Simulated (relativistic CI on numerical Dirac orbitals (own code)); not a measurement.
## Electric-dipole transitions in Db C

Calculated at this level of theory: Dirac-Coulomb-Breit CI, KLI orbitals optimised for each configuration, model QED, unscaled Slater integrals (own radial code, finite nucleus).

Configuration list (outside the closed core 1s2): 2s2 2p2, 2s 2p3, 2p4, 2s2 2p 3s, 2s2 2p 3p, 2s2 2p 3d, 2p3 3s, 2p3 3p, 2s 2p2 3s, 2p3 3d, 2s 2p2 3p, 2s2 2p 4s, 2s 2p2 3d, 2s2 2p 4p, 2s2 2p 4d, 2s2 2p 4f. Levels of other configurations are missing.

```csv
λ vac (Å),Lower,Upper,A (s⁻¹),log gf,S velocity/length
0.4426,2s2 2p2 1D_2 [3],2s2 2p 3d 3F°_3 [84],7.31e+15,0.18,1.00
0.4447,2s 2p3 3P°_2 [4],2s 2p2 3d 3D_2 [102],7.84e+15,0.07,0.99
0.4447,2s2 2p2 3P_0 [1],2s2 2p 3d 3D°_1 [31],9.55e+15,-0.07,0.99
0.4448,2s 2p3 1P°_1 [5],2s 2p2 3d 3F_2 [117],9.30e+15,0.14,0.99
0.4448,2s 2p3 3P°_2 [4],2s 2p2 3d 3D_3 [100],7.80e+15,0.21,0.99
0.6025,2s2 2p2 3P_2 [6],2s2 2p 3d 3D°_3 [113],1.06e+16,0.61,1.00
0.6044,2s2 2p2 3P_1 [2],2s2 2p 3d 3P°_2 [35],5.79e+15,0.20,1.00
0.6045,2s 2p3 5S°_2 [8],2s 2p2 3d 3F_3 [122],8.33e+15,0.50,1.00
0.6046,2s 2p3 3D°_3 [9],2s 2p2 3d 3F_4 [125],8.31e+15,0.61,1.00
0.6047,2s 2p3 3D°_3 [9],2s 2p2 3d 3D_3 [124],4.32e+15,0.22,0.99
0.6048,2s2 2p2 1D_2 [3],2s2 2p 3d 3F°_3 [34],6.53e+15,0.40,1.00
0.6054,2s 2p3 3S°_1 [12],2s 2p2 3d 3P_2 [139],8.22e+15,0.35,1.00
0.6055,2s 2p3 1D°_2 [11],2s 2p2 3d 1F_3 [136],9.04e+15,0.54,1.00
0.6055,2s 2p3 3P°_2 [4],2s 2p2 3d 3D_3 [38],6.55e+15,0.40,1.00
0.6070,2p4 3P_2 [14],2p3 3d 3D°_3 [145],1.05e+16,0.61,1.00
0.6093,2s 2p3 1P°_1 [5],2s 2p2 3d 3D_2 [39],5.89e+15,0.21,1.00
1.4438,2s2 2p2 1D_2 [3],2s 2p3 1D°_2 [11],7.81e+14,0.09,1.02
1.7131,2s2 2p 3d 3F°_2 [30],2s2 2p 4f 3G_3 [75],1.36e+15,0.62,0.99
1.8195,2s2 2p 3d 3F°_3 [34],2s2 2p 4f 3G_4 [77],1.36e+15,0.78,0.99
1.8197,2s2 2p 3d 3P°_2 [35],2s2 2p 4f 3D_3 [78],1.26e+15,0.64,0.99
```

Terms are leading LS components. Brackets give the number of a level in order of energy, since labels repeat. The list gives strong lines, with weight on those to low levels, among the lowest 194 of 274 levels, so that lines to higher ones, which can be the strongest, are missing. Levels whose partners in the same complex of configurations lie outside the list can be far off, and so can their lines. Rates are taken at the computed energies, electric ones in the length gauge. A velocity-to-length ratio far from 1 marks an uncertain rate.

At this charge energies of transitions that change n are usually good to better than 1 %, and those within a shell (Δn = 0) to a few per cent.

LS names give the leading component of a level, which can be under half, so a name can repeat, a term be missing and a line seem to break the LS rules.

The run behind this took 2.9 s of wall time on one thread (processor not recorded).
